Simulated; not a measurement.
Consider the ligand exchange at the Sn–C bond: `F[SiH2][CH2][SnH2][F]` + `N=C=O` → `O=C=[N][SnH2][F]` + `C[SiH2]F`.

Gas-phase electronic energies from the program, PBE0-D4/def2-TZVP geometries. CBS: MP2 limit from def2 TZ/QZ plus the TZ coupled-cluster correction, frozen cores. This one scheme is used for every species. DFT in def2-TZVPP. B3LYP here is the variant with VWN-RPA as its local correlation; programs differ in this. Elements past krypton have def2 core potentials. For Sn outer-core shells are correlated without core-valence functions, which leaves a few kJ/mol of doubt a bond. Each species was taken in one conformer, which may not be the lowest.

`F[SiH2][CH2][SnH2][F]`:

```xyz
11

F    -0.505    2.279    1.866
Si   -0.699    0.845    1.169
C     0.595    0.660   -0.152
Sn    0.451   -1.211   -1.160
F    -1.054   -2.032   -0.263
H    -2.061    0.824    0.590
H    -0.534   -0.178    2.226
H     1.592    0.735    0.290
H     0.490    1.457   -0.892
H     1.752   -2.274   -0.881
H    -0.026   -1.105   -2.791
```

`N=C=O`:

Cartesian coordinates in Å:
```
N -0.069 0.665 0.374
C 0.262 -0.411 -0.067
O 0.691 -1.436 -0.403
H -0.884 1.182 0.095
```

`O=C=[N][SnH2][F]`:

Cartesian coordinates in Å:
```
O -0.762 -2.894 -0.357
C -0.274 -1.843 -0.470
N 0.274 -0.786 -0.644
Sn 0.225 1.073 0.095
F -0.162 0.844 1.956
H 1.792 1.699 -0.013
H -1.092 1.907 -0.568
```

`C[SiH2]F`:

Cartesian coordinates in Å:
```
C 0.124 0.325 0.921
Si -0.072 -0.272 -0.822
F -1.512 -0.960 -0.990
H 0.048 -0.503 1.630
H 1.105 0.792 1.049
H -0.640 1.064 1.171
H -0.003 0.849 -1.793
H 0.948 -1.295 -1.166
```

```tsv
level	ΔE (kcal/mol)	difference from CCSD(T)/CBS
PBE-D4	-10.7	1.3
r2SCAN-D4	-12.4	-0.4
PBE0-D4	-11.8	0.2
B3LYP-D4	-12.9	-0.9
ωB97X-V	-13.2	-1.2
ωB97M-V	-12.3	-0.3
B2PLYP	-13.9	-1.9
PBE	-11.4	0.6
r2SCAN	-12.5	-0.5
PBE0	-12.4	-0.4
B3LYP	-14.1	-2.1
HF/def2-TZVPP	-18.8	-6.8
MP2/def2-TZVPP	-12.6	-0.6
SCS-MP2/def2-TZVPP	-13.8	-1.8
CCSD/def2-TZVPP	-13.2	-1.2
CCSD(T)/def2-TZVPP	-12.6	-0.6
HF/def2-QZVPP	-19.0	-7.0
MP2/def2-QZVPP	-12.4	-0.4
SCS-MP2/def2-QZVPP	-13.6	-1.6
HF/CBS(def2)	-19.1	-7.1
MP2/CBS(def2)	-12.1	-0.1
CCSD/CBS(def2)	-12.7	-0.7
CCSD(T)/CBS	-12.0	0
```

Largest T1 diagnostic among the species: 0.018.

The D4 term adds +1.2 kcal/mol with B3LYP and +0.6 kcal/mol with PBE0; it sums over pairs of atoms, weighted by their polarisabilities, and B3LYP, whose exchange is more repulsive, gets the larger term. In def2-TZVPP, CCSD(T) changes the Hartree–Fock value by +6.3 kcal/mol (the triples alone add +0.7 kcal/mol) and MP2 changes it by +6.3 kcal/mol. From PBE to PBE0 (25 % exact exchange), in def2-TZVPP and without D4, ΔE moves by −1.0 kcal/mol.

CCSD(T)/CBS has its own doubt, a few kJ/mol and more with outer-core shells, so smaller differences from it don't rank the levels.

Wall times of runs on species here (4 to 11 atoms): PBE-D4/def2-TZVPP single point (4 runs), 1.1 to 4.2 s each on 2 to 4 threads; B3LYP-D4/def2-TZVPP single point (4 runs), 1.5 to 9.5 s each on 2 to 4 threads; B97M-V/def2-TZVPP single point (3 runs), 2.9 to 5 s each on 2 to 4 threads; wB97M-V/def2-TZVPP single point (4 runs), 4.3 to 21 s each on 2 to 4 threads; PBE0-D4/def2-TZVP relaxation (4 runs), 10 to 58 s each on 2 to 4 threads, plus one NVIDIA H100 GPU for one of the runs; PBE0-D4/def2-TZVP vibrational analysis (3 runs), 16 to 59 s each on 2 to 4 threads. The processor was AMD EPYC 7R13 (where recorded). Some hosts and some GPUs were shared, and the program was a development build.
